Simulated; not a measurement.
Task: These are the eigenvalues of the occupied orbitals of an atom or ion with whole-number occupations (hartree). Calculated with a radial shooting solver on a logarithmic mesh with Libxc functionals: scalar-relativistic Kohn-Sham, PBE, spin-polarised, spherical densities, finite nucleus; Fermi nuclear charge, rms radius of each element as measured or else 0.836 A^(1/3) + 0.57 fm.

1s up: -4419.200
1s down: -4419.198
2s up: -952.2874
2s down: -952.0997
2p up: -818.3195
2p down: -818.1585
3s up: -346.7701
3s down: -346.5383
3p up: -308.9558
3p down: -308.7312
3d up: -278.2273
3d down: -277.9477

Which element is it, and in what charge state? The configuration may be excited. Open shells, if any, are filled with parallel spins first.

Result: Z = 92, uranium, charge +65: U65+ in [Ar] 3d9. The list shows which subshells hold electrons but not how many an open one holds; the 1s level, -4419.2 hartree, gives Z - s = 94.0 by -(Z - s)^2/2, which with screening and relativity narrows Z to a few neighbours, and the depths of the outer levels then fix element, charge and occupations together.

The run behind this took 0.15 s on one thread (processor not recorded).
